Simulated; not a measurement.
Program: an electronic-structure code.

The input (input.yaml):

```yaml
crystal:
  periodic: [false, false, false]
  atoms:
    - { symbol: C, position_ang: [0.466984, -0.477929, 0.983511] }
    - { symbol: S, position_ang: [1.601048, -0.035326, -0.421818] }
    - { symbol: Sb, position_ang: [-0.104027, 0.676781, -2.056569] }
    - { symbol: F, position_ang: [-1.360789, -0.795558, -1.655729] }
    - { symbol: Cl, position_ang: [-1.296458, 2.280908, -0.677514] }
    - { symbol: H, position_ang: [1.088414, -1.002893, 1.732335] }
    - { symbol: H, position_ang: [0.033258, 0.439951, 1.420282] }
    - { symbol: H, position_ang: [-0.336329, -1.143034, 0.619602] }
magnetization:
  spin_polarized: true
  initial_magnetization: 1
basis:
  gaussian: { orbitals: def2-SVP }
hamiltonian:
  xc: blyp
  dispersion: d4
neb:
  order_check: false
  images: 9
  f_tol: 0.05
  max_iterations: 8
  initial_path: idpp
  final_atoms:
    - { symbol: C, position_ang: [0.45773208, -0.47723837, 0.98923581] }
    - { symbol: S, position_ang: [-1.16201791, 0.4338698, 1.05349226] }
    - { symbol: Sb, position_ang: [-1.41830319, 0.89905371, -1.35594194] }
    - { symbol: F, position_ang: [-0.81523992, -0.8877406, -1.94858773] }
    - { symbol: Cl, position_ang: [0.7375593, 1.93911926, -1.76625248] }
    - { symbol: H, position_ang: [1.27578143, 0.22555266, 0.74884546] }
    - { symbol: H, position_ang: [0.60966247, -0.91280118, 1.99388909] }
    - { symbol: H, position_ang: [0.40692674, -1.27691527, 0.22941952] }
```

Run as:

```bash
$ dft run input.yaml --threads 2 --pin off --max-ram 3072MiB --backend cpu --events-out ev --progress --plain --runs-dir out
```

What does the program answer?

The program refused the input.

```
Error: a molecule whose nuclei and cores have a total charge of 74 cannot have a net charge of 0 together with 1 unpaired electrons
```

The BLYP-D4/def2-SVP path search behind this (8 atoms in its input) lasted 0.03 s of wall time on 2 threads of AMD EPYC 9R45 (Zen 5), with a peak memory of 0.053 GiB. The host was shared with other jobs. The program was a development build.
